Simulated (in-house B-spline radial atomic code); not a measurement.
The outermost shell (largest non-relativistic mean radius) with and without relativity; Dirac values are averaged over j. Computed with a radial B-spline atomic code at the basis-set limit: non-relativistic Hartree-Fock and Dirac-Hartree-Fock, averages of the configuration (point nuclei without relativity, finite nuclei with it).

| ion | configuration | outermost shell | radius non-relativistic (bohr) | radius Dirac (bohr) | radius change (%) | level non-relativistic (eV) | level Dirac (eV) | spin-orbit splitting (eV) |
| --- | --- | --- | --- | --- | --- | --- | --- | --- |
| Tl6+ | [Xe] 4f14 5d7 | 5d | 1.2152 | 1.2247 | 0.78235 | -102.674 | -100.62 | 2.783 |
| Pb6+ | [Xe] 4f14 5d8 | ? | ? | ? | ? | ? | ? | ? |
| Bi6+ | [Xe] 4f14 5d9 | ? | ? | ? | ? | ? | ? | ? |
| Po6+ | [Xe] 4f14 5d10 | 5d | 1.1221 | 1.1298 | 0.68569 | -112.741 | -110.48 | 3.79 |
| At6+ | [Xe] 4f14 5d10 6s1 | 6s | 1.9451 | 1.7608 | -9.4758 | -76.846 | -85.465 | - |
| Rn6+ | [Xe] 4f14 5d10 6s2 | ? | ? | ? | ? | ? | ? | ? |
| Fr6+ | [Xe] 4f14 5d10 6s2 6p1 | 6p | 1.9851 | 1.9119 | -3.6864 | -73.097 | -75.404 | 6.8151 |
| Ra6+ | [Xe] 4f14 5d10 6s2 6p2 | 6p | 1.9174 | 1.8463 | -3.7108 | -76.410 | -78.861 | 7.7343 |
| Ac6+ | [Xe] 4f14 5d10 6s2 6p3 | 6p | 1.855 | 1.7856 | -3.7425 | -79.741 | -82.348 | 8.7303 |
| Th6+ | [Xe] 4f14 5d10 6s2 6p4 | 6p | 1.7972 | 1.7293 | -3.7805 | -83.094 | -85.868 | 9.8069 |
| Pa6+ | [Xe] 4f14 5d10 6s2 6p5 | 6p | 1.7435 | 1.6768 | -3.8236 | -86.468 | -89.422 | 10.969 |
| U6+ | [Xe] 4f14 5d10 6s2 6p6 | 6p | 1.6944 | 1.6289 | -3.8683 | -89.865 | -93.012 | 12.222 |
| Np6+ | [Rn] 5f1 | 6p | 1.6665 | 1.5971 | -4.1671 | -91.460 | -95.081 | 13.125 |

**Question.** Fill in the row of Pb6+.

**Answer.** outermost shell: 5d; radius non-relativistic (bohr): 1.1822; radius Dirac (bohr): 1.191; radius change (%): 0.74949; level non-relativistic (eV): -106.019; level Dirac (eV): -103.9; spin-orbit splitting (eV): 3.0966.

**Question.** Fill in the row of Bi6+.

**Answer.** outermost shell: 5d; radius non-relativistic (bohr): 1.1511; radius Dirac (bohr): 1.1593; radius change (%): 0.71723; level non-relativistic (eV): -109.375; level Dirac (eV): -107.18; spin-orbit splitting (eV): 3.4319.

**Question.** Fill in the row of Rn6+.

**Answer.** outermost shell: 6s; radius non-relativistic (bohr): 1.8854; radius Dirac (bohr): 1.7063; radius change (%): -9.4965; level non-relativistic (eV): -79.713; level Dirac (eV): -88.68.

**Question.** Which member changes most?

**Answer.** Radon (Rn6+): its 6s shell contracts by 9.5 %.

Time and hardware: 26 timed runs behind this took 0.09 to 2.6 s of wall time each (median 0.72 s), on one thread (processor not recorded).
